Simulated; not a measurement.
Ts, configuration [Rn] 5f14 6d9 7s2 7p5 6f1 (a chosen configuration; the ground configuration is not known). Calculated with a radial shooting solver on a logarithmic mesh with Libxc functionals: scalar-relativistic Kohn-Sham, LDA (Slater exchange, VWN5 correlation), spin-polarised, spherical densities, finite nucleus; open shells are filled with parallel spins first (spin-orbit coupling, left out, can overturn this in heavy ions); Fermi nuclear charge, rms radius 6.13 fm (estimated from 0.836 A^(1/3) + 0.57 fm).

Unscreened Slater integrals over Kohn-Sham orbitals (cm^-1). They are taken over the spin-up orbitals. Empty in this configuration: 7d.

| integral | value |
|---|---|
| F0(6f,6f) | 12052 |
| F2(6f,6f) | 6796.7 |
| F4(6f,6f) | 4589.6 |
| F6(6f,6f) | 3415.5 |
| F0(6f,7p) | 15161 |
| F2(6f,7p) | 981.93 |
| G2(6f,7p) | 236.24 |
| G4(6f,7p) | 153.30 |
| F0(6f,7s) | 15197 |
| G3(6f,7s) | 103.78 |
| F0(6f,6d) | 15213 |
| F2(6f,6d) | 336.03 |
| F4(6f,6d) | 72.457 |
| G1(6f,6d) | 92.025 |
| G3(6f,6d) | 55.336 |
| G5(6f,6d) | 38.952 |
| F0(6f,7d) | 14959 |
| F2(6f,7d) | 2780.9 |
| F4(6f,7d) | 1122.8 |
| G1(6f,7d) | 1660.2 |
| G3(6f,7d) | 918.84 |
| G5(6f,7d) | 620.47 |
| F0(7p,7p) | 76640 |
| F2(7p,7p) | 42099 |
| F0(7p,7s) | 87481 |
| G1(7p,7s) | 42914 |
| F0(7p,6d) | 92802 |
| F2(7p,6d) | 33066 |
| G1(7p,6d) | 12892 |
| G3(7p,6d) | 10964 |
| F0(7p,7d) | 49161 |
| F2(7p,7d) | 19494 |
| G1(7p,7d) | 17071 |
| G3(7p,7d) | 10825 |
| F0(7s,7s) | 108660 |
| F0(7s,6d) | 122190 |
| G2(7s,6d) | 40029 |
| F0(7s,7d) | 51076 |
| G2(7s,7d) | 3550.2 |
| F0(6d,6d) | 148930 |
| F2(6d,6d) | 80557 |
| F4(6d,6d) | 54900 |
| F0(6d,7d) | 52085 |
| F2(6d,7d) | 8953.0 |
| F4(6d,7d) | 3407.5 |
| G0(6d,7d) | 1371.6 |
| G2(6d,7d) | 1825.3 |
| G4(6d,7d) | 1549.6 |
| F0(7d,7d) | 39594 |
| F2(7d,7d) | 20440 |
| F4(7d,7d) | 13355 |

Derived for the open shells (J is the average intra-shell exchange parameter used in DFT+U). 6d: Racah B = F2/49 - 5 F4/441 = 1022 cm^-1, C = 35 F4/441 = 4357 cm^-1, C/B = 4.27, F4/F2 = 0.682, J = (F2 + F4)/14 = 9676 cm^-1. 7p: J = F2/5 = 8420 cm^-1. 6f: F4/F2 = 0.675, F6/F2 = 0.503, J = (286 F2 + 195 F4 + 250 F6)/6435 = 573.8 cm^-1.

Time and hardware: the calculation behind this took 0.47 s of wall time on one thread (processor not recorded).
